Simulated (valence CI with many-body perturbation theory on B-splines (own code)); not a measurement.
**E1 line list for Ac58+**

Method: configuration interaction combined with many-body perturbation theory (CI+MBPT): three valence electrons over a frozen Dirac-Fock core [Ar] 3d10, radial functions for each j: 11 s, 11 p, 10 d, 8 f, 5 g, 2 h, with the one-electron correlation potential Σ1 (screened to all orders), the two-electron term Σ2, the three-electron term Σ3, Breit, model QED; selected single and double excitations, second order for the rest, scaled by the run's own slope (own B-spline code, finite nucleus).

The last digits are not significant, and no measured levels were compared; by estimate large intervals hold to a few tenths of a per cent, small ones and those within an open d or f shell to about a per cent.

Lines 201 to 250 of 561 in falling wavelength, among levels below 104.86 Ry, chosen from the strongest by gf and those to the six lowest levels. Wavelengths and rates use the calculated energies. Electric multipoles are in the length gauge, E1 and E2 with the static RPA response of the core. Weak lines are less certain than strong ones. Lines between different terms over intervals too small for the method are left out, as are lines whose strength nearly cancels. Where a level lies close to another of its J and parity, the split of strength between their lines is uncertain. The highest levels of a list are the least certain.

Levels are named by their leading jj configuration (3d3/2^4 stands for four electrons in 3d with j = 3/2), which in mixed levels can hold well under half, so a name can repeat and another be missing. Letters in brackets count levels of one name in rising energy.

```tsv
λ vac (Å)	Upper	Lower	A (s⁻¹)	S (a.u.)
45.52	(4p1/2 4p3/2 4f5/2) J=3/2 [b]	(4p1/2 4p3/2 4d3/2) J=1/2 [b]	3.71e+11	6.91e-02
45.47	(4p1/2 4d5/2^2) J=5/2	(4p1/2 4p3/2 4d5/2) J=5/2 [a]	5.32e+11	1.48e-01
45.46	(4s 4d5/2 4f5/2) J=3/2 [a]	(4s 4d3/2 4d5/2) J=5/2 [b]	1.83e+11	3.39e-02
45.45	(4s 4p3/2 4d5/2) J=7/2 [a]	(4s 4p3/2^2) J=5/2	6.41e+11	2.38e-01
45.44	(4p1/2 4p3/2 4d5/2) J=5/2 [b]	(4p1/2 4p3/2^2) J=3/2	1.23e+12	3.41e-01
45.43	(4s 4d5/2 4f5/2) J=5/2 [b]	(4s 4d3/2 4d5/2) J=3/2 [b]	2.39e+11	6.64e-02
45.38	(4p1/2 4p3/2 4f7/2) J=7/2 [a]	(4p1/2 4p3/2 4d3/2) J=5/2 [b]	3.50e+11	1.29e-01
45.23	(4p1/2 4p3/2 4f5/2) J=1/2	(4p1/2 4p3/2 4d3/2) J=1/2 [b]	3.82e+11	3.49e-02
45.20	(4p1/2 4d5/2^2) J=3/2	(4p1/2 4p3/2 4d5/2) J=3/2 [a]	5.15e+11	9.39e-02
45.20	(4s 4d5/2 4f5/2) J=3/2 [b]	(4s 4d3/2 4d5/2) J=3/2 [b]	3.74e+11	6.81e-02
45.19	(4s 4p1/2 4f5/2) J=3/2	(4s 4p1/2 4d3/2) J=1/2	3.86e+11	7.04e-02
45.15	(4s 4d5/2 4f5/2) J=7/2 [b]	(4s 4p3/2 4f5/2) J=7/2 [a]	2.25e+11	8.17e-02
45.15	(4s^2 4f5/2) J=5/2	(4s^2 4d3/2) J=3/2	3.61e+11	9.83e-02
45.14	(4p3/2^2 4d5/2) J=5/2 [b]	(4p3/2^3) J=3/2	1.68e+12	4.57e-01
45.13	(4s 4d3/2 4d5/2) J=7/2 [b]	(4s 4p3/2 4d3/2) J=5/2 [a]	1.29e+11	4.67e-02
45.12	(4s 4p3/2 4f5/2) J=3/2 [b]	(4s 4p3/2 4d3/2) J=1/2 [b]	4.37e+11	7.92e-02
45.10	(4s 4p3/2 4f7/2) J=5/2 [a]	(4s 4p3/2 4d3/2) J=3/2 [b]	4.42e+11	1.20e-01
45.00	(4s 4d3/2 4f5/2) J=3/2 [a]	(4s 4d3/2^2) J=3/2	2.64e+11	4.74e-02
44.96	(4s 4d5/2 4f5/2) J=5/2 [b]	(4s 4d3/2 4d5/2) J=5/2 [c]	2.16e+11	5.81e-02
44.94	(4s 4d5/2 4f5/2) J=1/2	(4s 4p3/2 4f5/2) J=3/2 [a]	4.35e+11	3.90e-02
44.93	(4s 4p1/2 4d5/2) J=5/2 [b]	(4s 4p1/2 4p3/2) J=5/2	1.50e+11	4.04e-02
44.81	(4p1/2 4d5/2^2) J=9/2	(4p1/2 4p3/2 4d5/2) J=9/2	1.90e+11	8.42e-02
44.78	(4s 4d3/2 4f5/2) J=3/2 [b]	(4s 4d3/2^2) J=1/2	4.07e+11	7.21e-02
44.71	(4s 4d3/2 4f5/2) J=5/2 [a]	(4s 4d3/2^2) J=3/2	2.08e+11	5.51e-02
44.64	(4s 4d3/2 4f5/2) J=5/2 [b]	(4s 4d3/2^2) J=5/2	2.64e+11	6.96e-02
44.63	(4s 4d5/2 4f5/2) J=9/2	(4s 4d3/2 4d5/2) J=9/2	2.90e+11	1.27e-01
44.59	(4s 4p3/2 4f5/2) J=3/2 [a]	(4s 4p3/2 4d3/2) J=1/2 [a]	2.97e+11	5.20e-02
44.58	(4s 4p1/2 4d5/2) J=3/2	(4s 4p1/2 4p3/2) J=5/2	2.66e+10	4.66e-03
44.55	(4s 4d3/2 4f5/2) J=7/2 [b]	(4s 4d3/2^2) J=5/2	6.10e+11	2.13e-01
44.52	(4s 4p3/2 4f5/2) J=7/2 [b]	(4s 4p3/2 4d3/2) J=5/2 [b]	7.69e+11	2.68e-01
44.51	(4s 4d5/2^2) J=3/2	(4s 4p3/2 4d5/2) J=3/2 [a]	4.05e+11	7.04e-02
44.48	(4s 4d3/2 4f5/2) J=1/2	(4s 4d3/2^2) J=1/2	6.56e+11	5.69e-02
44.47	(4s 4d3/2 4d5/2) J=5/2 [b]	(4s 4p3/2 4d3/2) J=3/2 [a]	5.01e+11	1.30e-01
44.35	(4s 4d5/2^2) J=5/2	(4s 4p3/2 4d5/2) J=5/2 [a]	6.04e+11	1.56e-01
44.30	(4s 4d5/2 4f5/2) J=7/2 [b]	(4s 4d3/2 4d5/2) J=7/2 [b]	8.98e+10	3.08e-02
44.29	(4s 4p3/2 4f5/2) J=7/2 [a]	(4s 4p3/2 4d3/2) J=5/2 [a]	7.49e+11	2.57e-01
44.15	(4s 4d5/2 4f5/2) J=3/2 [a]	(4s 4d3/2 4d5/2) J=3/2 [a]	6.17e+11	1.05e-01
44.08	(4s 4p3/2 4f7/2) J=9/2 [a]	(4s 4p3/2 4d3/2) J=7/2	6.69e+11	2.83e-01
43.96	(4p1/2 4d5/2^2) J=7/2	(4p1/2 4p3/2 4d5/2) J=7/2 [a]	1.76e+11	5.90e-02
43.96	(4s 4d5/2 4f5/2) J=5/2 [a]	(4s 4d3/2 4d5/2) J=5/2 [a]	5.91e+11	1.49e-01
43.94	(4s 4p3/2 4f5/2) J=1/2	(4s 4p3/2 4d3/2) J=1/2 [a]	4.50e+11	3.77e-02
43.90	(4s 4d3/2 4d5/2) J=5/2 [c]	(4s 4p3/2 4d3/2) J=5/2 [a]	2.50e+11	6.27e-02
43.86	(4s 4p3/2 4f7/2) J=5/2 [b]	(4s 4p3/2 4d3/2) J=3/2 [b]	1.67e+11	4.16e-02
43.83	(4s 4d3/2 4d5/2) J=5/2 [c]	(4s 4p3/2 4d3/2) J=3/2 [a]	2.78e+11	6.93e-02
43.80	(4p1/2 4p3/2 4f5/2) J=7/2 [b]	(4p1/2 4p3/2 4d3/2) J=5/2 [b]	8.32e+11	2.76e-01
43.75	(4s 4p3/2 4d5/2) J=7/2 [b]	(4s 4p3/2^2) J=5/2	7.63e+11	2.52e-01
43.72	(4s 4d5/2 4f5/2) J=7/2 [a]	(4s 4d3/2 4d5/2) J=7/2 [a]	4.65e+11	1.53e-01
43.57	(4s 4p1/2 4f5/2) J=7/2	(4s 4p1/2 4d3/2) J=5/2	4.48e+11	1.46e-01
43.56	(4p1/2^2 4f5/2) J=5/2	(4p1/2^2 4d3/2) J=3/2	5.50e+11	1.35e-01
43.46	(4s 4p3/2 4f7/2) J=7/2 [b]	(4s 4p3/2 4d3/2) J=5/2 [b]	3.14e+11	1.02e-01
```

Run time: a run of the calculation behind this took 1.7 min of wall time on one thread of Arm Neoverse V1. The host was shared with other jobs, which can slow a run.
